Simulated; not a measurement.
The numbers below are computed, except where a source is named.
How relativity changes the ionisation of the americium ion Am2+ ([Rn] 5f7) to Am3+ ([Rn] 5f6). Spin-unpolarised spherical Kohn-Sham, LDA (Slater exchange, Perdew-Wang correlation), point nucleus unless stated (finite: rms radius 5.9048 fm), a radial shooting solver on a logarithmic mesh with Libxc functionals. A level marked "c x" has the speed of light scaled by that factor and shares open shells by 2j + 1; other Dirac levels either fill j = l - 1/2 first or share by 2j + 1.

level                               E(Am2+) (hartree)  E(Am3+) (hartree)  IE (eV)   HOMO  <r> HOMO (bohr)
non-rel.                                  -27689.0664        -27687.9984   29.062     5f            1.196
scalar-rel.                               -30374.7982        -30373.9552   22.937     5f            1.323
scalar-rel., finite nucleus               -30350.5689        -30349.7256   22.947     5f            1.323
Dirac, 2j+1 shares                        -30505.1083        -30504.2744   22.692  5f7/2            1.351
Dirac, low j first                        -30505.2372        -30504.4350   21.827  5f7/2            1.361
Dirac, 2j+1 shares, finite nucleus        -30480.3397        -30479.5054   22.703  5f7/2            1.351
Dirac, c x 0.85                           -32261.7916        -32261.0368   20.540  5f7/2            1.445
Dirac, c x 3                              -27932.4621        -27931.4212   28.324  5f7/2            1.210

NIST Atomic Spectra Database: 21.7 eV (semi-empirical). The relativistic part of the total energy of Am2+ is -2791 hartree (Dirac, 2j+1 shares, finite nucleus), 10 % of the non-relativistic value. Spin polarisation and multiplet splitting of open shells are left out at every level.

Beside tabulated values, note that relativity, absent from the non-relativistic runs, is large for the heavy elements, and spin-unpolarised runs miss the spin-polarisation part of the exchange energy of open shells, and scalar-relativistic runs lack spin-orbit coupling.

Time and hardware: 16 timed runs behind this took 0.18 to 0.33 s of wall time each (median 0.27 s), on one thread (processor not recorded).
